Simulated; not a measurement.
Reaction: HgBr2 (SMILES [Br][Hg][Br]) → HgBr2+ (parent SMILES [Br][Hg][Br], doublet) + e-
Each species at its own B3LYP-D3(BJ)/def2-TZVP minimum.

Total energies in hartree. Open shells are spin-unrestricted; no spin-orbit coupling. Correlated methods leave the cores frozen (noble-gas shells, and filled d and f shells in the p block). Past Kr the def2 sets carry scalar-relativistic core potentials. Spin-orbit terms, left out, reach several kcal/mol for Br and I, and more for heavier atoms. The spin of Br2Hg+ (parent SMILES [Br][Hg][Br], doublet) was assumed, and its reference is the lowest Hartree-Fock solution found. That reference is a poor start for CCSD(T): in def2-SVP, a higher Hartree-Fock solution (a saddle) gives a lower CCSD(T) energy, -5296.9663 against -5296.9633 hartree. The cation's large CCSDT(Q) - CCSD(T) step therefore partly makes up for the choice of reference, and the ionisation energy is less certain than its digits suggest.

```tsv
species	HF/def2-TZVPP	CCSD(T)/def2-TZVPP	HF/def2-QZVPP	CCSD(T)/def2-QZVPP	CCSD(T)/def2-SVP	CCSDT(Q)/def2-SVP
1: HgBr2 (SMILES [Br][Hg][Br])	-5297.45139	-5298.21711	-5297.55126	-5298.38011	-5297.34556	-5297.34693
2: HgBr2+ (parent SMILES [Br][Hg][Br], doublet)	-5297.09079	-5297.82553	-5297.19157	-5297.98382	-5296.96331	-5296.97135
```

Problem. Work out the adiabatic ionisation energy (electronic) in eV: take Hartree-Fock from def2-QZVPP, extrapolate the CCSD(T) correlation energy as X^-3 (X = 3, 4), and add CCSDT(Q) - CCSD(T) in def2-SVP. 1 hartree = 27.211 eV.

Solution. 
Species 1: correlation (64·(-0.82885) - 27·(-0.76572))/37 = -0.87492; step -0.00137; E1 = -5297.55126 + (-0.87492) + (-0.00137) = -5298.42755
Species 2: correlation (64·(-0.79225) - 27·(-0.73474))/37 = -0.83422; step -0.00804; E2 = -5297.19157 + (-0.83422) + (-0.00804) = -5298.03383
-1·E1 +1·E2 = 0.39372 hartree = 10.71 eV.
